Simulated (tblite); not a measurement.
All values are computed: GFN2-xTB (tblite) harmonic vibrations without scaling, gas phase. Against measured fundamentals such values can be off by several per cent, at times by over 20. Modes of hydrogen on phosphorus can be 10 to 20 % off. One conformer each. Thermal functions are those of the rigid rotor and harmonic oscillator, without mixing of conformers.

Question: Order these by their ideal-gas entropy at 500 K and 1 bar, highest first (cal/(mol K)).
A. `CC[C@@]1(OC)C[C@H]1C(=O)F`
B. `C=CPCC[P@H](C)=S`
C. `n1n(nc(C)c1)C1CCC1`
D. `C=C=C(C=C)CO`
E. `COCS(=O)(=O)COC`
F. `C[C@@]1(CN)CCC1=S`

Answer: B (136.6), A (131.1), E (129.9), C (122.8), F (116.7), D (108.2).

```csv
SMILES,atoms,mass (u),symmetry number,modes under 300 cm⁻¹,ZPE (kcal/mol),S translation (cal/(mol K)),S rotation,S vibration,S,Cp
C=CPCC[P@H](C)=S,20,166.01,1,10,96.1,43.8,32.0,60.8,136.6,62.7
CC[C@@]1(OC)C[C@H]1C(=O)F,21,146.07,1,9,105.7,43.4,31.3,56.4,131.1,62.5
COCS(=O)(=O)COC,19,154.03,2,9,91.2,43.6,29.7,56.6,129.9,58.8
Cc1cnn(C2CCC2)n1,21,137.10,1,7,110.1,43.3,30.8,48.7,122.8,58.9
C[C@@]1(CN)CCC1=S,19,129.06,1,6,100.3,43.1,30.3,43.3,116.7,54.2
C=C=C(C=C)CO,15,96.06,1,5,74.3,42.2,29.4,36.6,108.2,45.3
```

Entropies and Cp are for 500 K and 1 bar.

Run times: 4 of the runs behind this (GFN2-xTB harmonic vibrations; inputs of 15 to 21 atoms) took 0.28 to 2.5 s of wall time each, on one thread of various AMD EPYC and Arm Neoverse processors. The hosts were shared with other jobs, which can slow a run.
